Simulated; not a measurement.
The numbers below are computed, except where a source is named.
The zinc ion Zn3+, configuration [Ne] 3s1 3p6 3d9 4s1 (not the ground configuration). Code: a radial shooting solver on a logarithmic mesh with Libxc functionals. Model: scalar-relativistic Kohn-Sham, exchange-only PBE, spin-polarised, spherical densities, point nucleus; open shells are filled with parallel spins first.

Unscreened Slater integrals over Kohn-Sham orbitals (cm^-1). They are taken over the spin-up orbitals.

\begin{tabular}{lr}
integral & value \\ \hline
F0(4s,4s) & 101690 \\
F0(4s,3d) & 127880 \\
G2(4s,3d) & 13554 \\
F0(4s,3p) & 129490 \\
G1(4s,3p) & 9093.9 \\
F0(4s,3s) & 129940 \\
G0(4s,3s) & 6633.7 \\
F0(3d,3d) & 260310 \\
F2(3d,3d) & 122300 \\
F4(3d,3d) & 76462 \\
F0(3d,3p) & 271060 \\
F2(3d,3p) & 129260 \\
G1(3d,3p) & 158590 \\
G3(3d,3p) & 97123 \\
F0(3d,3s) & 275430 \\
G2(3d,3s) & 120890 \\
F0(3p,3p) & 284920 \\
F2(3p,3p) & 142670 \\
F0(3p,3s) & 289510 \\
G1(3p,3s) & 191670 \\
F0(3s,3s) & 294540 \\
\end{tabular}

Derived for the open shells (J is the average intra-shell exchange parameter used in DFT+U). 3d: Racah B = F2/49 - 5 F4/441 = 1629 cm^-1, C = 35 F4/441 = 6068 cm^-1, C/B = 3.73, F4/F2 = 0.625, J = (F2 + F4)/14 = 14200 cm^-1.

Timing: the calculation behind this needed 0.3 s of wall time on one thread (processor not recorded).
